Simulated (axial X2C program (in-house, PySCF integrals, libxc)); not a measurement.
**How the levels of EsSH⁺ (f11 s0 orbitals) move with the bond length**

Computed with an in-house all-electron X2C program for linear molecules (integrals from PySCF): two-component X2C with atomic mean-field Coulomb and Gaunt terms, basis Es dyall-v3z, S dyall-v3z, H dyall-v3z (cores contracted in-house). Orbitals come from Hartree–Fock averaged over the configuration Es f11 s0; CI then distributes these electrons over the f, s shells of Es.

At Es–S–H held linear, bonds 2.472 and 1.340 Å (the second held):

```csv
Ω,energy (cm⁻¹),g∥,configuration
5/2,0,5.95,100% f11
7/2,19,8.35,100% f11
3/2,24,3.56,100% f11
1/2,50,1.18,100% f11
9/2,116,10.74,100% f11
11/2,286,13.12,100% f11
15/2,315,17.86,100% f11
13/2,435,15.47,100% f11
9/2,10381,10.07,100% f11
5/2,10391,5.69,100% f11
7/2,10402,8.02,100% f11
3/2,10422,3.33,100% f11
1/2,10429,1.09,100% f11
9/2,10583,10.13,100% f11
```

g∥ is the magnitude of 2⟨Lz + ge Sz⟩ for the +Ω component. The lowest 14 levels at most are listed.

At Es–S–H held linear, bonds 2.385 and 1.340 Å (the second held):

```
   Ω  energy (cm⁻¹)     g∥  configuration
 5/2              0   5.94       100% f11
 7/2              1   8.35       100% f11
 3/2             52   3.55       100% f11
 1/2             98   1.18       100% f11
 9/2            103  10.75       100% f11
15/2            209  17.86       100% f11
11/2            299  13.12       100% f11
13/2            452  15.46       100% f11
 5/2          10368   5.67       100% f11
 7/2          10385   8.03       100% f11
 9/2          10391  10.04       100% f11
 3/2          10435   3.30       100% f11
 1/2          10447   1.07       100% f11
 9/2          10577  10.18       100% f11
```

The lowest level lies 485 cm⁻¹ above the lowest at the first distance.

Problem. How does the gap from the lowest to the fifth level change between the two distances?

Solution. From 116 to 103 cm⁻¹, a factor of 0.88.

There is no dynamic correlation: spin–orbit spacings and, for f shells, spacings inside one term are the most reliable numbers, splittings between terms come out too wide, and energies between configurations are not reliable, so the lowest level need not be the ground state of the molecule. At most 4 roots were kept for each Ω > 0 (twice that for Ω = 0) within 2.2 eV of the lowest, so higher up levels can be missing between those listed; levels with Ω > 0 are doubly degenerate and listed once, Ω = 0 levels singly. States that fill the shells left empty in the average are placed too high. The molecule was held linear; bending was not examined. Hydrosulfides and their kin are strongly bent in nature, so this linear model does not describe the real molecule.

Of two timed runs behind this (inputs of 3 atoms), the shorter took 2.6 s of wall time and the longer 3 s, on one thread of Intel Xeon 6975P-C (Granite Rapids). The hosts were shared with other jobs, which can slow a run.
